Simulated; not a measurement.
`[BH2][AlH][CH2][SiH3]` + HCl → `[SiH3][CH2][AlH][Cl]` + BH₃ at 298.15 K and 1 bar (cleavage of the Al–B bond).

Computed with an electronic-structure code on PBE0-D4/def2-TZVP structures; ΔE is electronic, products minus reactants. CCSD(T)/CBS adds triple-zeta CCSD(T) − MP2 to the extrapolated MP2 energy (def2 sets, frozen cores). This one scheme is used for every species. Each species was taken in one conformer, which may not be the lowest.

```csv
species,CCSD(T)/CBS energy (Eh),H − E (kJ/mol),S (J/(mol·K))
`[BH2][AlH][CH2][SiH3]`,-598.70247,226.5,376.5
HCl,-460.38127,26.6,186.8
`[SiH3][CH2][AlH][Cl]`,-1032.60790,178.2,364.6
BH₃,-26.55200,78.7,188.3
```

H − E and S are ideal-gas, rigid-rotor, harmonic terms from PBE0-D4/def2-TZVP, for one conformer and one mirror image of each species. 1 Eh = 2625.50 kJ/mol, R = 8.31446 J/(mol·K).

Question: By hand: ΔE, ΔH, ΔS and ΔG.

Answer: ΔE = (-1032.60790) + (-26.55200) − (-598.70247) − (-460.38127) = -0.07616 Eh = -200.0 kJ/mol. Δ(H − E) = 178.2 + 78.7 − 226.5 − 26.6 = 3.8, so ΔH = -196.2 kJ/mol. ΔS = 364.6 + 188.3 − 376.5 − 186.8 = -10.4 J/(mol·K). ΔG = -196.2 − 298.15 × (-10.4)/1000 = -193.1 kJ/mol.

Question: By hand: the equilibrium constant, and the temperature at which ΔG would vanish if ΔH and ΔS stayed fixed.

Answer: log₁₀ K = −ΔG/(RT ln 10) = 33.8. ΔG = 0 at ΔH/ΔS = 18865 K, far beyond where these terms or the molecules hold.

The number of gas molecules stays the same, so ΔS is small and ΔH decides. A doubt of 5 kJ/mol in ΔE shifts log₁₀ K by 0.9 here. Other conformers and mirror images would add mixing entropy, several J/(mol·K) or more a flexible species. Modes under 60 cm⁻¹, often nearly free rotors, make the harmonic entropy too high. These are equilibria of isolated gas molecules and say nothing of rates. Largest T1 diagnostic: 0.011 (customary marks: 0.02 for closed shells, 0.045 for open ones).

Wall times of runs on species here (2 to 12 atoms): PBE0-D4/def2-TZVP relaxation (4 runs), 0.65 s to 1.9 min each; PBE0-D4/def2-TZVP vibrational analysis (4 runs), 1.5 s to 5.2 min each. They ran on 2 threads of Arm Neoverse V2 or Intel Xeon Platinum 8259CL (where recorded). Some hosts were shared, and the program was a development build.
